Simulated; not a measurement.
Relaxation path of C2H11NSi2 (intended: SMILES CC(N)([SiH3])[SiH3]) (positions of C1 and N3 exchanged). Level of theory: PBE/def2-TZVP, restricted as run.

```xyz
16

C      0.4721     0.1305     1.6176
C      0.0363     0.1422     0.2189
N      0.0376     1.5804    -0.3111
Si     1.1717    -0.9298    -0.8399
Si    -1.7056    -0.5588     0.1073
H     -0.6268     2.2208     0.3085
H      1.0628     2.0077    -0.2724
H     -0.3173     1.6157    -1.3641
H      0.4977    -0.8562     1.9661
H      1.4504     0.4974     1.6778
H      0.7084    -0.9100    -2.2355
H      1.1543    -2.3116    -0.3372
H      2.5431    -0.4039    -0.7734
H     -2.6152     0.2586     0.9236
H     -1.7131    -1.9421     0.6062
H     -2.1563    -0.5410    -1.2924
```
Charge 0, spin multiplicity 1.

Energy above the end point at the optimiser's evaluations (trial steps that it rejected included):

```tsv
evaluation	kcal/mol
1	75.04
3	56.96
5	52.69
8	24.72
10	4.23
12	1.52
14	0.96
16	0.51
19	0.16
21	0.05
23	0.01
25	0.01
28	0.00
30	0.00
32	0.00
34	0.00
36	0.00
39	0.00
41	0.00
43	0.00
```

Distances along the way (Å):

| evaluation | N3–H16 | C1–H6 | C1–H7 | C1–H8 |
|---|---|---|---|---|
| 1 | 3.21 | 2.70 | 2.73 | 3.42 |
| 9 | 3.40 | 3.03 | 3.42 | 4.08 |
| 17 | 3.07 | 3.56 | 3.72 | 4.73 |
| 26 | 2.96 | 3.61 | 3.99 | 4.71 |
| 34 | 2.96 | 3.56 | 4.08 | 4.70 |
| 43 | 2.95 | 3.59 | 4.08 | 4.71 |

Outcome: it ends as a complex of C2H8Si2 + H3N (closest contact N3···H16 3.0 Å), SMILES C=C([SiH3])[SiH3].N; minimum of the loosely bound pieces (C1). Distances between the pieces and their soft modes are only loosely converged. Another start of this set ends 8.99 kcal/mol lower at this level (the intended structure, SMILES CC(N)([SiH3])[SiH3]; Cs).
